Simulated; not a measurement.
Consider the formal exchange of groups at a C–Te bond: `FC[TeH]` + `NBO` → `NB(O)CF` + H₂Te.

Calculated with an electronic-structure code (gas phase, PBE0-D4/def2-TZVP geometries, no zero-point term in ΔE). CCSD(T)/CBS is the MP2 limit (def2-TZVPP, def2-QZVPP) plus CCSD(T) − MP2 in def2-TZVPP, frozen cores. This one scheme is used for every species. DFT in def2-TZVPP. Elements past krypton have def2 core potentials. For Te outer-core shells are correlated without core-valence functions, which leaves a few kJ/mol of doubt a bond. One conformer a species, not always the lowest.

Problem. Is it downhill or uphill in electronic energy at CCSD(T)/CBS, and by how much? (Best estimate.)

Solution. The calculation gave: Downhill: ΔE = -0.35 eV.

Problem. What do these levels give: PBE-D4, PBE0, MP2/def2-TZVPP, CCSD/def2-TZVPP, MP2/def2-QZVPP, CCSD/CBS(def2)? (An estimate is asked.)

Solution. The calculation gave: PBE-D4 -0.32, PBE0 -0.39, MP2/def2-TZVPP -0.35, CCSD/def2-TZVPP -0.44, MP2/def2-QZVPP -0.31, CCSD/CBS(def2) -0.38 eV.

Largest T1 diagnostic among the species: 0.012.

In def2-TZVPP, CCSD(T) changes the Hartree–Fock value by +0.09 eV (the triples alone add +0.03 eV) and MP2 changes it by +0.15 eV. From PBE to PBE0 (25 % exact exchange), in def2-TZVPP and without D4, ΔE moves by −0.07 eV.

Wall times of runs on species here (3 to 10 atoms): PBE-D4/def2-TZVPP single point (4 runs), 0.3 to 2.2 s each on 2 to 4 threads; PBE0-D4/def2-TZVP vibrational analysis (3 runs), 1.5 to 62 s each on 2 threads. They ran on AMD EPYC 7R43 or Intel Xeon Platinum 8488C (where recorded). Some hosts were shared, and the program was a development build.
